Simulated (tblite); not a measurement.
C₈H₁₄OP (charge +1).
Bonds: C1–C2 (double), C2–C3, C3–P4, P4–C5, C5–C6, C6–C7, C7–O8 (double), C7–C9, C9–C10, P4–C10. Hydrogens: H11, H12 on C1; H13 on C2; H14, H15 on C3; H16 on P4; H17, H18 on C5; H19, H20 on C6; H21, H22 on C9; H23, H24 on C10.
Bond orders are those of one Lewis drawing.

Computed with GFN2-xTB (tblite), gas phase: L-BFGS steps from a force-field or distance-geometry start until the largest atomic force falls under 0.01 eV/Å.

Step 9: E = -827.0602 eV
```
atom  x, y, z in Å  |  force x, y, z in eV/Å
C1      3.6634    0.2333    0.3275    0.101   0.042   0.028
C2      2.8171   -0.7263   -0.0030    0.023   0.036   0.038
C3      1.6849   -0.5368   -0.9868    0.314   0.026   0.156
P4      0.1033   -0.6907   -0.1370   -0.018  -0.005  -0.023
C5     -0.1238    0.6870    1.0046   -0.056   0.102   0.010
C6     -1.5796    0.7619    1.4866    0.023  -0.006  -0.052
C7     -2.5743    0.8443    0.3268   -0.131  -0.032   0.201
O8     -3.3322    1.7624    0.2161    0.073  -0.041  -0.082
C9     -2.5811   -0.3414   -0.6377   -0.012   0.108   0.090
C10    -1.2294   -0.5207   -1.3364   -0.160   0.083  -0.054
H11     3.6083    1.2297   -0.0968   -0.009  -0.216   0.070
H12     4.4770    0.0619    1.0214   -0.205   0.012  -0.152
H13     2.8994   -1.7204    0.4271    0.019   0.133  -0.089
H14     1.7433   -1.2592   -1.8082   -0.003   0.018   0.040
H15     1.6842    0.4834   -1.3911    0.150  -0.066  -0.117
H16    -0.0013   -1.8782    0.5457   -0.015  -0.160   0.068
H17     0.1288    1.5738    0.4096   -0.045   0.125   0.101
H18     0.5745    0.6451    1.8450   -0.023  -0.088  -0.006
H19    -1.7069    1.6615    2.0988   -0.015  -0.123  -0.053
H20    -1.8318   -0.1086    2.1044    0.040   0.084  -0.096
H21    -2.8576   -1.2448   -0.0802    0.057   0.110  -0.067
H22    -3.3547   -0.1493   -1.3862    0.022  -0.056   0.047
H23    -0.9667    0.3807   -1.9060   -0.144   0.005  -0.079
H24    -1.2566   -1.3576   -2.0366    0.011  -0.090   0.020
```

Step 10: E = -827.0752 eV
```
atom  x, y, z in Å  |  force x, y, z in eV/Å
C1      3.6717    0.2295    0.3290    0.000   0.021   0.005
C2      2.8276   -0.7326   -0.0015    0.032   0.057   0.050
C3      1.6994   -0.5390   -0.9900    0.226   0.024   0.121
P4      0.1039   -0.6771   -0.1477    0.041  -0.019  -0.040
C5     -0.1269    0.6941    1.0068   -0.017   0.058   0.003
C6     -1.5821    0.7604    1.4890    0.000  -0.007  -0.064
C7     -2.5712    0.8409    0.3275   -0.274   0.077   0.194
O8     -3.3274    1.7618    0.2162    0.095  -0.057  -0.089
C9     -2.5875   -0.3432   -0.6366   -0.021   0.124   0.107
C10    -1.2392   -0.5163   -1.3442   -0.136   0.032  -0.033
H11     3.6114    1.2224   -0.0954   -0.019  -0.116   0.020
H12     4.4803    0.0730    1.0267   -0.117  -0.056  -0.088
H13     2.9172   -1.7260    0.4296   -0.021   0.141  -0.106
H14     1.7556   -1.2709   -1.8072   -0.024   0.082   0.102
H15     1.7148    0.4801   -1.4042    0.122  -0.151  -0.073
H16     0.0007   -1.8665    0.5386   -0.023  -0.101   0.029
H17     0.1321    1.5907    0.4295   -0.077   0.102   0.079
H18     0.5656    0.6416    1.8504    0.016  -0.108   0.002
H19    -1.7170    1.6569    2.1042    0.004  -0.108  -0.068
H20    -1.8403   -0.1094    2.1050    0.088   0.053  -0.099
H21    -2.8668   -1.2449   -0.0767    0.111   0.103  -0.079
H22    -3.3706   -0.1508   -1.3768    0.074  -0.048   0.047
H23    -0.9896    0.3781   -1.9310   -0.132   0.000  -0.027
H24    -1.2732   -1.3614   -2.0337    0.051  -0.105   0.007
```

Step 11: E = -827.0865 eV
```
atom  x, y, z in Å  |  force x, y, z in eV/Å
C1      3.6780    0.2269    0.3302   -0.069   0.007  -0.007
C2      2.8362   -0.7362    0.0006    0.023   0.055   0.037
C3      1.7142   -0.5403   -0.9904    0.060   0.014   0.056
P4      0.1050   -0.6673   -0.1564    0.063  -0.015  -0.041
C5     -0.1295    0.7004    1.0081    0.020  -0.002  -0.017
C6     -1.5840    0.7591    1.4897   -0.020  -0.006  -0.054
C7     -2.5723    0.8381    0.3315   -0.277   0.130   0.104
O8     -3.3235    1.7621    0.2146    0.043   0.000  -0.065
C9     -2.5928   -0.3422   -0.6338   -0.011   0.088   0.079
C10    -1.2488   -0.5124   -1.3507   -0.059  -0.021   0.003
H11     3.6134    1.2148   -0.0941   -0.027   0.024  -0.041
H12     4.4808    0.0802    1.0293    0.011  -0.106   0.011
H13     2.9305   -1.7278    0.4296   -0.039   0.083  -0.080
H14     1.7645   -1.2782   -1.8043   -0.022   0.097   0.130
H15     1.7407    0.4748   -1.4157    0.100  -0.169  -0.037
H16     0.0018   -1.8598    0.5339   -0.024  -0.017  -0.022
H17     0.1330    1.6057    0.4463   -0.090   0.075   0.059
H18     0.5590    0.6367    1.8544    0.031  -0.111  -0.002
H19    -1.7247    1.6515    2.1071    0.016  -0.055  -0.050
H20    -1.8450   -0.1091    2.1036    0.114  -0.013  -0.071
H21    -2.8717   -1.2432   -0.0754    0.129   0.050  -0.051
H22    -3.3815   -0.1528   -1.3688    0.083  -0.021   0.035
H23    -1.0098    0.3762   -1.9507   -0.116  -0.005   0.008
H24    -1.2850   -1.3660   -2.0309    0.061  -0.083   0.018
```

Problem. Estimate the geometry and energy of step 12. (The exact step hangs on the optimiser's Hessian estimate; all steps are aligned on step 11, rigid shifts and turns removed.)

Solution. E = -827.0938 eV, largest force 0.206 eV/Å
```
atom  x, y, z in Å  |  force x, y, z in eV/Å
C1      3.6810    0.2260    0.3312   -0.069   0.017   0.002
C2      2.8411   -0.7371    0.0023    0.008   0.040   0.021
C3      1.7243   -0.5407   -0.9890   -0.079   0.003   0.007
P4      0.1064   -0.6621   -0.1620    0.040   0.004  -0.027
C5     -0.1307    0.7041    1.0084    0.028  -0.041  -0.033
C6     -1.5853    0.7582    1.4889   -0.029  -0.005  -0.034
C7     -2.5770    0.8372    0.3363   -0.167   0.121  -0.002
O8     -3.3219    1.7639    0.2120   -0.035   0.077  -0.030
C9     -2.5958   -0.3398   -0.6305    0.004   0.032   0.033
C10    -1.2554   -0.5104   -1.3544    0.020  -0.045   0.032
H11     3.6139    1.2106   -0.0939   -0.027   0.113  -0.070
H12     4.4805    0.0822    1.0305    0.087  -0.119   0.068
H13     2.9371   -1.7270    0.4279   -0.037   0.006  -0.037
H14     1.7690   -1.2804   -1.8001   -0.009   0.056   0.110
H15     1.7575    0.4688   -1.4233    0.083  -0.119  -0.025
H16     0.0019   -1.8571    0.5311   -0.019   0.046  -0.059
H17     0.1316    1.6159    0.4570   -0.083   0.049   0.044
H18     0.5557    0.6316    1.8563    0.023  -0.100  -0.017
H19    -1.7287    1.6472    2.1077    0.022   0.000  -0.016
H20    -1.8453   -0.1091    2.1011    0.113  -0.071  -0.037
H21    -2.8718   -1.2411   -0.0758    0.117  -0.013  -0.004
H22    -3.3859   -0.1545   -1.3636    0.059   0.005   0.013
H23    -1.0238    0.3750   -1.9617   -0.098  -0.009   0.022
H24    -1.2904   -1.3704   -2.0288    0.048  -0.046   0.038
```

The energy changes by -0.0073 eV. The first-order estimate −F·Δx gives -0.0103 eV and the mean of the old and new forces, exact on a quadratic surface, -0.0073 eV. The step makes an angle of 65° with the force vector and moves no atom by more than 0.019 Å.
